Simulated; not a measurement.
The numbers below are computed, except where a source is named.
Gd III, configuration [Xe] 4f7 5d1.

Level of theory: scalar-relativistic Kohn-Sham, BLYP, spin-polarised, spherical densities, finite nucleus; open shells are filled with parallel spins first (spin-orbit coupling, left out, can overturn this in heavy ions); Fermi nuclear charge, rms radius 5.1569 fm (a radial shooting solver on a logarithmic mesh with Libxc functionals).

Energy parts (hartree):
total: -11270.7482
kinetic: 12101.0947
electron-nucleus: -27460.9398
Hartree: 4338.5200
exchange-correlation: -249.4231

Orbitals (lengths in bohr, moments of r in powers of bohr; r(90%) holds 90 % of the orbital's charge):
orbital,occ.,eigenvalue (hartree),<r>,<r^4>,r(90%),<r^2>
1s up,1,-1841.652,0.02191,1.141e-06,0.0396,0.0006549
1s down,1,-1841.652,0.02191,1.141e-06,0.0396,0.0006549
2s up,1,-304.4814,0.09328,0.0001815,0.144,0.01028
2s down,1,-304.4782,0.09328,0.0001815,0.144,0.01028
2p up,3,-271.0484,0.08236,0.0001356,0.134,0.008281
2p down,3,-271.0460,0.08236,0.0001356,0.134,0.008280
3s up,1,-67.89303,0.2445,0.007041,0.359,0.06831
3s down,1,-67.79722,0.2443,0.007014,0.358,0.06819
3p up,3,-57.53371,0.2431,0.007384,0.364,0.06850
3p down,3,-57.43835,0.2429,0.007350,0.363,0.06835
3d up,5,-43.83648,0.2213,0.005900,0.345,0.05756
3d down,5,-43.76259,0.2210,0.005860,0.344,0.05739
4s up,1,-14.13810,0.5529,0.1730,0.794,0.3450
4s down,1,-13.91111,0.5530,0.1733,0.794,0.3452
4p up,3,-10.72265,0.5852,0.2268,0.851,0.3895
4p down,3,-10.49823,0.5855,0.2277,0.852,0.3900
4d up,5,-5.99642,0.6359,0.3574,0.955,0.4689
4d down,5,-5.77608,0.6372,0.3626,0.958,0.4713
4f up,7,-0.88442,0.8503,2.373,1.45,0.9390
4f down,0,-0.68867,0.8957,3.474,1.56,1.073
5s up,1,-2.37064,1.324,5.749,1.91,1.972
5s down,1,-2.24981,1.343,6.120,1.94,2.030
5p up,3,-1.53360,1.543,11.23,2.26,2.700
5p down,3,-1.43772,1.575,12.31,2.31,2.815
5d up,1,-0.57499,2.345,71.15,3.61,6.413
5d down,0,-0.52590,2.470,88.91,3.82,7.136
6s up,0,-0.56695,3.348,225.9,4.78,12.51
6s down,0,-0.54220,3.440,250.8,4.91,13.20
6p up,0,-0.40297,4.084,507.1,5.86,18.67

The highest occupied level is 5d up at -15.646 eV. The configuration is held as typed, so some empty levels lie below it. Summed over all electrons, <r^2> = 42.46 bohr^2, which gives a Langevin (diamagnetic) susceptibility term of -33.6 x 10^-6 cm^3/mol.

Run time: the run behind this took 0.34 s on one thread (processor not recorded).
